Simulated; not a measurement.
The gradient vanishes at this geometry of C3H3 (charge +1) (point group C2v).

```xyz
6

C      0.2684    -0.0014    -0.0063
C      1.5033    -0.0082    -0.0373
C     -1.0786     0.0058     0.0269
H      2.5855    -0.0140    -0.0648
H     -1.6440    -0.9352     0.0566
H     -1.6346     0.9530     0.0250
```
Charge +1, spin multiplicity 1.

Q: A frequency calculation with PBE-D3(BJ)/def2-TZVP, restricted follows. What does it show?

A: Minimum. Harmonic wavenumbers (cm⁻¹): 272, 308, 590, 869, 995, 1076, 1126, 1418, 2093, 3029, 3126, 3295. The finite-difference Hessian keeps the D3 coordination weights fixed. Another start of this set ends 115.4 kJ/mol lower at this level (c1c[cH+]1; D3h).
